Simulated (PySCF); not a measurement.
## What settings do to a single point of [Gd(H2O)6]3+

The sound run of [Gd(H2O)6]3+ (singlet in the valence; each metal's 4f electrons, 7 of them, lie in its core potential, out of spins and levels) uses PySCF 2.14.0, RKS TPSS, Gd lcecp-1-SVP with ECP53, O def2-SVP, H def2-SVP; non-relativistic Hamiltonian with scalar-relativistic core potentials where named; density fitting; no spin-orbit coupling, grid (50, 194), threshold 1e-8 Eh and 55 cycles, at the relaxed geometry:

```xyz
19

Gd    0.0000    0.0000    0.0000
O     0.0000    0.0000    2.3898
H    -0.0010    0.7765    2.9979
H     0.0010   -0.7765    2.9979
O     0.0000    0.0000   -2.3898
H    -0.0010   -0.7765   -2.9979
H     0.0010    0.7765   -2.9979
O     2.3906    0.0000    0.0000
H     2.9989    0.0074    0.7766
H     2.9989   -0.0074   -0.7766
O     0.0000    2.3902    0.0000
H     0.7766    2.9984   -0.0050
H    -0.7766    2.9984    0.0050
O    -2.3906    0.0000    0.0000
H    -2.9989   -0.0074    0.7766
H    -2.9989    0.0074   -0.7766
O     0.0000   -2.3902    0.0000
H    -0.7766   -2.9984   -0.0050
H     0.7766   -2.9984    0.0050
```

There Gd1 has a Mulliken charge of 1.27 e and the dipole about the centre of mass is 0.00 D. Each run below changes one thing and starts from free metal ions and neutral atoms unless it says otherwise; with 55 cycles, smearing, a level shift and second-order steps follow where DIIS fails, and their cycles count. Energy shifts count from the sound run. On f atoms grids over 110 angular points are at least (60, 302).

```tsv
change	outcome	cycles	energy shift (eV)	largest force component (eV/Å)	charge on Gd1 (e)	dipole about the centre of mass (D)
threshold 0.001	converged	6	0.0000	0.01	1.27	0.00
H12 put 0.5 Å from Gd1, limit 59 cycles	converged	17	132.11	593.15	2.51	6.45
grid (40, 110)	converged	9	-0.0215	0.00	1.26	0.00
charge changed by +4, spin kept, limit 59 cycles	not converged	59	–	–	–	–
```

Q: How does the run with this change end: start from a density of up to 30 smeared cycles (not counted)?

A: outcome converged, cycles 6, energy shift (eV) 0.0000, largest force component (eV/Å) 0.01, charge on Gd1 (e) 1.27, dipole about the centre of mass (D) 0.00.

Unsound on purpose, so not properties of the compound: H12 put 0.5 Å from Gd1, limit 59 cycles.

Forces carry noise of the integration grid, about 0.01 to 0.03 eV/Å.

No frequency check is given that shows the relaxed geometry to be a minimum. An lcecp potential fixes the number of 4f electrons, so in runs with it no electron can move into or out of that shell.

Run times: 7 timed runs behind this (inputs of 19 atoms; 1 unconverged or failed) lasted 9.9 s to 4.2 min of wall time each (median 16 s), on 4 threads of Arm Neoverse V1. The hosts were shared with other jobs, which can slow a run.
